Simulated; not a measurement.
`N[SiH2]N[SiH2]Cl` + `C=CCS` → `[SiH3]N[SiH2]Cl` + `N/C=C/CS`  (formal exchange of groups at the Si–N bond)

Gas-phase electronic energies from the program, PBE0-D4/def2-TZVP geometries. CCSD(T)/CBS is the MP2 limit (def2-TZVPP, def2-QZVPP) plus CCSD(T) − MP2 in def2-TZVPP, frozen cores. Each species was taken in one conformer, which may not be the lowest.

| level | ΔE (kJ/mol) |
| --- | --- |
| CCSD/def2-TZVPP | 112.5 |
| HF/CBS(def2) | 113.6 |
| MP2/CBS(def2) | 115.0 |
| CCSD/CBS(def2) | 115.2 |

(1) What does CCSD(T)/CBS give? (An estimate is asked.)

Largest T1 diagnostic among the species: 0.011.

Results:

(1) The calculation gave: +113.7 kJ/mol. The listed levels differ from it by -1.2, -0.1, 1.3, 1.5 kJ/mol.

From PBE to PBE0 (25 % exact exchange), in def2-TZVPP and without D4, ΔE moves by +6.2 kJ/mol.

CCSD(T)/CBS has its own doubt, a few kJ/mol and more with outer-core shells, so smaller differences from it don't rank the levels.

Wall times of runs on species here: CCSD(T)/def2-TZVPP single point (4 runs), 33 s to 4.6 min each. They ran on 2 to 4 threads of Arm Neoverse V1 or Arm Neoverse V2 (where recorded). Some shared hosts; development build.
